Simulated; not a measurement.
Values are calculated unless marked as measured or tabulated.
All-electron atom: the titanium ion Ti12+ in [Ne].

Level of theory: non-relativistic Kohn-Sham, LB94 model potential, spin-polarised, spherical densities, point nucleus (a radial shooting solver on a logarithmic mesh with Libxc functionals).

Energy parts (eV):
kinetic: 21544.327
electron-nucleus: -47442.509
Hartree: 5283.454
(The LB94 potential has no energy functional, so no total or exchange-correlation energy is given.)

Orbitals (lengths in bohr, moments of r in powers of bohr; r(max) is where P^2 peaks; r(90%) holds 90 % of the orbital's charge):
orbital  occ.  eigenvalue (eV)   r(max)  r(90%)
1s          2        -5231.842  0.04612   0.124
2s          2        -861.4504   0.2699   0.500
2p          6        -777.3555   0.2177   0.467
3s          0        -324.9072   0.7701    1.19
3p          0        -300.8356   0.7557    1.20
3d          0        -267.8145   0.6395    1.14

The highest occupied level is 2p at -777.36 eV. The electron density at the nucleus is 7081 e/bohr^3.

Time and hardware: the calculation behind this needed 1.2 s (wall time) on one thread (processor not recorded).
